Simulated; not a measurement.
CBCl₂F₃ (`FC(F)(F)B(Cl)Cl`), relaxed with RKS PBE-D4/def2-SVP from a rough embedded geometry. The force threshold is 0.03 eV/Å; the program also tests the step.

Charge 0, multiplicity 1.

Start:

```xyz
7

F    -0.352    1.713    0.445
C     0.020    0.652   -0.351
F    -0.832    0.587   -1.407
F     1.327    0.888   -0.865
B    -0.015   -0.737    0.432
Cl   -1.638   -1.344    1.130
Cl    1.491   -1.759    0.616
```

```csv
step,energy (eV),largest force (eV/Å),largest move (Å)
1,-34875.8956,1.975,0.000
2,-34876.1917,1.068,0.068
3,-34876.2594,0.722,0.068
4,-34876.2813,0.078,0.029
5,-34876.2816,0.025,0.006
```

End:

```xyz
7

F    -0.333    1.647    0.453
C     0.039    0.626   -0.364
F    -0.826    0.598   -1.412
F     1.262    0.920   -0.853
B    -0.017   -0.776    0.440
Cl   -1.548   -1.282    1.097
Cl    1.422   -1.733    0.640
```

Hardware: 4 threads of an Arm Neoverse V1 on a shared host. Wall time 7 s, peak host memory 0.15 GiB.
